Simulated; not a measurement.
Species: Bh2+. Configuration: [Hg] 5f14 6p5 6d4 7s2 (not the ground configuration). All-electron calculation, Dirac Kohn-Sham, LDA (Slater exchange, VWN5 correlation), spin-unpolarised, spherical densities, finite nucleus; open shells fill j = l - 1/2 first; Fermi nuclear charge, rms radius 5.97 fm (estimated from 0.836 A^(1/3) + 0.57 fm). Program: a radial shooting solver on a logarithmic mesh with Libxc functionals.

Radial electron density D(r) = 4 pi r^2 rho(r):

r (bohr),D(r) (e/bohr)
0.0005477,27.67
0.0006427,33.47
0.0007482,39.90
0.0008711,47.32
0.001022,56.30
0.00119,66.00
0.001385,76.84
0.001626,89.45
0.001893,102.4
0.002203,116.2
0.002565,130.3
0.00301,144.9
0.003504,158.0
0.004079,169.4
0.004787,178.6
0.005573,184.0
0.006488,185.4
0.007614,182.6
0.008864,176.6
0.01032,168.7
0.01211,161.0
0.0141,157.4
0.01641,159.7
0.01926,169.7
0.02242,184.9
0.0261,201.2
0.03063,212.9
0.03566,213.4
0.04151,203.0
0.04871,186.6
0.05671,177.1
0.06602,181.7
0.07686,198.6
0.09019,214.6
0.105,211.3
0.1222,187.0
0.1434,156.9
0.167,146.3
0.1944,156.4
0.2281,166.2
0.2656,151.8
0.3092,116.2
0.3628,80.52
0.4224,65.53
0.4918,64.62
0.5771,63.47
0.6718,55.29
0.7821,43.28
0.9178,31.49
1.068,22.70
1.244,15.92
1.46,10.57
1.699,7.055
1.978,4.736
2.303,3.146
2.703,1.898
3.146,1.021
3.663,0.4511
4.298,0.1467
5.004,0.03757
5.825,0.006900
6.836,0.0007696

D(r) has 5 maxima, at r = 0.00633, 0.0332, 0.0954, 0.228, 0.520 bohr, and minima at 0.0144, 0.0586, 0.166, 0.458 bohr, inside which lie 2.19, 10.65, 30.40, 63.80 electrons.

Cost: the calculation behind this took 0.26 s (wall time) on one thread (processor not recorded).
